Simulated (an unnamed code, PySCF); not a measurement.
Energy difference R1 + R2 → P1, each structure at its B3LYP-D3(BJ)/def2-TZVP stationary point, reached from a drawn start (curvature not checked).
P1, FH4N (SMILES F.N) (charge 0, multiplicity 1):
| atom | x (Å) | y (Å) | z (Å) |
|---|---|---|---|
| N | 0.0000 | 0.0000 | 0.5370 |
| H | 0.9465 | 0.0000 | 0.9009 |
| H | -0.4733 | 0.8197 | 0.9008 |
| H | -0.4733 | -0.8197 | 0.9008 |
| H | 0.0000 | 0.0000 | -1.1387 |
| F | 0.0000 | 0.0000 | -2.1009 |
R1: HF (SMILES F), charge 0, multiplicity 1.
R2: NH3 (SMILES N), charge 0, multiplicity 1.

P less R. No zero-point or thermal terms. One arrangement of each flexible species, with no search for the lowest. No counterpoise correction.

Correlated levels freeze the cores.

Codes used: unnamed code; PySCF for the D3/D4 terms. Each number belongs to the level named beside it.

```
level                      reaction energy (kcal/mol)
-------------------------  --------------------------
HF/aug-cc-pVQZ                                  -9.27
PBE-D3(BJ)/def2-TZVPPD                         -14.79
BLYP-D3(BJ)/def2-TZVPPD                        -13.75
revPBE-D3(BJ)/def2-TZVPPD                      -13.22
PBE0/def2-TZVPPD                               -13.73
BHLYP-D4/def2-TZVPPD                           -13.26
B2PLYP-D3(BJ)/def2-TZVPPD                           ?
SCS-MP2/aug-cc-pVDZ                                 ?
CCSD(T)/aug-cc-pVTZ                                 ?
```

**Question.** Some entries are withheld; supply them.

**Answer.** 
- B2PLYP-D3(BJ)/def2-TZVPPD, reaction energy (kcal/mol): -13.25
- SCS-MP2/aug-cc-pVDZ, reaction energy (kcal/mol): -12.30
- CCSD(T)/aug-cc-pVTZ, reaction energy (kcal/mol): -12.71
